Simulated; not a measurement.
Reactions of C₃H₇BO (`CBC=CO`).

Computed with an electronic-structure code on PBE0-D4/def2-TZVP structures; ΔE is electronic, products minus reactants. CCSD(T)/CBS adds triple-zeta CCSD(T) − MP2 to the extrapolated MP2 energy (def2 sets, frozen cores). This one scheme is used for every species, atoms too. Double bonds are as drawn, so ΔE can hold a change between cis and trans. DFT in def2-TZVPP. No spin–orbit coupling; open shells (•) take unrestricted orbitals. Spin–orbit coupling would lower the free atoms: a little for B, C, O. Bonds to Ga are less sure, by a few kJ/mol each and by 10 to 20 or more in all where they break to atoms, as the def2 sets lack core-valence functions. Scalar relativity is left out up to krypton. Each species was taken in one conformer, which may not be the lowest.

```json
{"reaction": "`CB/C=C/O` + HCl → `CB/C=C/Cl` + H₂O", "ωB97M-V (eV)": "0.11", "B2PLYP (eV)": "0.09", "CCSD/CBS(def2) (eV)": "0.03", "ωB97X-V (eV)": "0.13"}
{"reaction": "`CB/C=C/O` + `CCCCS` → `CCCCSC` + `B/C=C/O`", "ωB97M-V (eV)": "0.40", "B2PLYP (eV)": "0.41", "CCSD/CBS(def2) (eV)": "0.42", "ωB97X-V (eV)": "0.38"}
{"reaction": "`CB/C=C/O` → B• + 3 C• + 7 H• + O•", "ωB97M-V (eV)": "50.23", "B2PLYP (eV)": "49.69", "CCSD/CBS(def2) (eV)": "49.18", "ωB97X-V (eV)": "50.04"}
{"reaction": "`CB/C=C/O` + `BS` → `BS/C=C/BC` + H₂O", "ωB97M-V (eV)": "-0.09", "B2PLYP (eV)": "-0.12", "CCSD/CBS(def2) (eV)": "-0.22", "ωB97X-V (eV)": "-0.07"}
{"reaction": "`CB/C=C/O` → `CB(C)C=O`", "ωB97M-V (eV)": "-0.17", "B2PLYP (eV)": "-0.16", "CCSD/CBS(def2) (eV)": "-0.17", "ωB97X-V (eV)": "-0.22"}
{"reaction": "`CB/C=C/O` + CH₃OH → `CO/C=C/O` + `BC`", "ωB97M-V (eV)": "1.21", "B2PLYP (eV)": "1.24", "CCSD/CBS(def2) (eV)": "1.24", "ωB97X-V (eV)": "1.16"}
{"reaction": "`CB/C=C/O` + H–F → `O/C=C/BF` + CH₄", "ωB97M-V (eV)": "-1.67", "B2PLYP (eV)": "-1.72", "CCSD/CBS(def2) (eV)": "-1.59", "ωB97X-V (eV)": "-1.67"}
{"reaction": "`CB/C=C/O` + H₂ → `B/C=C/O` + CH₄", "ωB97M-V (eV)": "-0.36", "B2PLYP (eV)": "-0.42", "CCSD/CBS(def2) (eV)": "-0.38", "ωB97X-V (eV)": "-0.37"}
{"reaction": "`CB/C=C/O` → `CB1OC1C`", "ωB97M-V (eV)": "-0.84", "B2PLYP (eV)": "-0.78", "CCSD/CBS(def2) (eV)": "-0.81", "ωB97X-V (eV)": "-0.89"}
{"reaction": "`CB/C=C/O` + `O=[CH][GaH][F]` → `O/C=C/BF` + `[CH3][GaH][CH]=O`", "ωB97M-V (eV)": "-0.46", "B2PLYP (eV)": "-0.44", "CCSD/CBS(def2) (eV)": "-0.49", "ωB97X-V (eV)": "-0.43"}
```

Problem. Give the CCSD(T)/CBS values in the same order. (Best estimate.)

Solution. Computed: 0.01, 0.41, 49.89, -0.25, -0.15, 1.25, -1.57, -0.34, -0.81, -0.49 eV.

Largest T1 diagnostic: 0.016, for `O=[CH][GaH][F]`.

Wall-clock times of runs on species here (2 to 18 atoms): PBE0-D4/def2-TZVPP single point (20 runs), 0.05 to 8 s each on 2 to 4 threads, plus one NVIDIA H100 GPU for one of the runs; wB97X-V/def2-TZVPP single point (20 runs), 0.15 to 19 s each on 2 to 4 threads, plus one NVIDIA H100 GPU for one of the runs; PBE0-D4/def2-TZVP relaxation (20 runs), 0.15 s to 4.2 min each on 2 to 4 threads, plus one NVIDIA H100 GPU for one of the runs; PBE0-D4/def2-TZVP vibrational analysis (15 runs), 0.15 s to 4.7 min each on 2 to 4 threads. They ran on various AMD EPYC, Arm Neoverse and Intel Xeon processors (where recorded). Some hosts and some GPUs were shared, so the times are rough. The program was a development build.
